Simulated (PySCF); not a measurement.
Isomers of C9H7N3, one GFN2-xTB conformer each. Single-point energies are computed at PBE0/pcSseg-1 (PySCF, gas phase, no added dispersion term), electronic only.

```
             SMILES  GFN2-xTB relative energy (kJ/mol)
c1ccc(-c2cnnnc2)cc1                              169.4
Cn1nc(C#N)c2ccccc21                               63.5
c1ccc(-c2ncncn2)cc1                                0.0
```

Conformers: `[cH:1]1[cH:2][cH:3][c:4](-[c:5]2[cH:6][n:7][n:8][n:9][cH:10]2)[cH:11][cH:12]1` with C3–C4–C5–C6 143°; `[cH:1]1[cH:2][cH:3][c:4](-[c:5]2[n:6][cH:7][n:8][cH:9][n:10]2)[cH:11][cH:12]1` with C3–C4–C5–N6 180°.

Q: What does PBE0/pcSseg-1 give for the same structures?

A: 
```json
{"SMILES": "c1ccc(-c2ncncn2)cc1", "PBE0/pcSseg-1 E (Eh)": "-510.77430", "PBE0/pcSseg-1 (kJ/mol)": "0.0", "GFN2-xTB (kJ/mol)": "0.0", "point group": "C2v"}
{"SMILES": "Cn1nc(C#N)c2ccccc21", "PBE0/pcSseg-1 E (Eh)": "-510.74565", "PBE0/pcSseg-1 (kJ/mol)": "75.2", "GFN2-xTB (kJ/mol)": "63.5", "point group": "Cs"}
{"SMILES": "c1ccc(-c2cnnnc2)cc1", "PBE0/pcSseg-1 E (Eh)": "-510.69501", "PBE0/pcSseg-1 (kJ/mol)": "208.2", "GFN2-xTB (kJ/mol)": "169.4", "point group": "C2"}
```

Both levels put the same isomer lowest; measured from each level's own lowest isomer, the values differ by up to 38.8 kJ/mol (c1ccc(-c2cnnnc2)cc1: 169.4 against 208.2). As drawn, the highest has an N–N linkage, which the lowest lacks.

Q: Which frontier levels, dipoles and rotational constants go with these structures?

A: 
```json
{"SMILES": "c1ccc(-c2ncncn2)cc1", "HOMO (eV, PBE0/pcSseg-1)": "-7.46", "LUMO (eV)": "-2.09", "dipole (D)": "1.42", "A, B, C (MHz)": "3067, 593.9, 497.5"}
{"SMILES": "Cn1nc(C#N)c2ccccc21", "HOMO (eV, PBE0/pcSseg-1)": "-6.93", "LUMO (eV)": "-1.63", "dipole (D)": "6.55", "A, B, C (MHz)": "1384, 952.0, 566.0"}
{"SMILES": "c1ccc(-c2cnnnc2)cc1", "HOMO (eV, PBE0/pcSseg-1)": "-7.10", "LUMO (eV)": "-2.20", "dipole (D)": "6.32", "A, B, C (MHz)": "3055, 556.3, 485.7"}
```

Timing: 3 timed runs behind this (PBE0/pcSseg-1 NMR shielding; inputs of 19 atoms) took 37 to 96 s of wall time each, on one thread (processor not recorded).
